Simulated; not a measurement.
All-electron atom: a nucleus of charge 92.5 with 91 electrons in [Rn] 5f5.

All-electron calculation, scalar-relativistic Kohn-Sham, PBEsol, spin-unpolarised, spherical densities, finite nucleus; Fermi nuclear charge, rms radius 5.7436 fm. Program: a radial shooting solver on a logarithmic mesh with Libxc functionals.

Energy parts (hartree):
part                       energy
total                 -28345.9095
kinetic                33361.2413
electron-nucleus      -71772.0310
Hartree                10534.4479
exchange-correlation    -469.5678

Orbitals (lengths in bohr, moments of r in powers of bohr; <r^-3> diverges for s and p1/2):
orbital  occ.  eigenvalue (hartree)  <r^-3>       <r^4>
1s          2             -4315.574       -   1.906e-07
2s          2             -808.8045       -  0.00002603
2p          6             -671.3205   48580  0.00002379
3s          2             -204.6719       -   0.0009179
3p          6             -166.5348   11810    0.001098
3d         10             -133.5825    1307   0.0008478
4s          2             -52.39919       -     0.01851
4p          6             -39.93559    3113     0.02576
4d         10             -27.44513   314.2     0.03233
4f         14             -14.23575   70.34     0.03703
5s          2             -11.76545       -      0.3328
5p          6              -7.89935   740.4      0.5519
5d         10              -3.85125   60.58       1.155
5f          5              -0.31054   5.086       28.23
6s          2              -1.97168       -       8.547
6p          6              -1.08004   110.7       21.99

The highest occupied level is 5f at -8.450 eV. Summed over all electrons, <r^2> = 62.34 bohr^2, which gives a Langevin (diamagnetic) susceptibility term of -49.4 x 10^-6 cm^3/mol.

The calculation behind this took 0.17 s on one thread (processor not recorded).
